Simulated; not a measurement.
The chromium ion Cr3+, configuration [Ar] 3d2.5 4p0.5 (fractional occupations, a model configuration). Method: scalar-relativistic Kohn-Sham, SCAN, spin-unpolarised, spherical densities, finite nucleus; meta-GGA in the generalised Kohn-Sham scheme; Fermi nuclear charge, rms radius 3.6452 fm; computed with a radial shooting solver on a logarithmic mesh with Libxc functionals.

Normalised radial functions P(r) = r R(r), r in bohr:

```
   r/bohr * 3s, o 4p (the largest magnitude, 1.19, reaches the edge; | marks zero, & curves that meet)
 0.003129                             o *
 0.003556                             o *
 0.004074                             o *
  0.00463                             o  *
 0.005305                             o  *
 0.006029                             o  *
 0.006908                             o   *
 0.007914                             o   *
 0.008995                             o   *
  0.01031                             o    *
  0.01171                             o    *
  0.01342                             o     *
  0.01525                             o     *
  0.01747                             o      *
  0.01986                             o      *
  0.02275                             |o      *
  0.02607                             |o      *
  0.02963                             |o      *
  0.03394                             |o      *
  0.03858                             |o      *
   0.0442                             |o     *
  0.05023                             | o    *
  0.05755                             | o  *
  0.06541                             | o *
  0.07494                             | *o
  0.08585                            *|  o
  0.09758                          *  |   o
   0.1118                       *     |   o
   0.1271                    *        |   o
   0.1456                  *          |    o
   0.1654                *            |   o
   0.1895               *             |   o
   0.2154               *             |   o
   0.2468                *            |  o
   0.2828                    *        |o
   0.3214                        *    o
   0.3682                           o |*
   0.4185                         o   |      *
   0.4794                        o    |             *
   0.5449                      o      |                   *
   0.6243                     o       |                       *
   0.7096                     o       |                          *
   0.8129                      o      |                          *
   0.9314                        o    |                        *
    1.059                           o |                     *
    1.213                             |o               *
    1.378                             |    o       *
    1.579                             |        &
    1.795                             |    *      o
    2.056                             |  *          o
    2.337                             |*              o
    2.677                             |*             o
    3.068                             *             o
    3.486                             *           o
    3.994                             *        o
     4.54                             *     o
    5.201                             *   o
    5.911                             * o
    6.773                             *o
    7.697                             &
    8.819                             &
```

3s: eigenvalue -120.07 eV, 2 radial nodes at r = 0.0831, 0.360 bohr, <r> = 0.882 bohr, 90 % of the charge inside 1.31 bohr. 4p: eigenvalue -23.530 eV, 2 radial nodes at r = 0.319, 1.15 bohr, <r> = 2.76 bohr, 90 % of the charge inside 4.00 bohr.

Time and hardware: the run behind this took 0.12 s of wall time on one thread (processor not recorded).
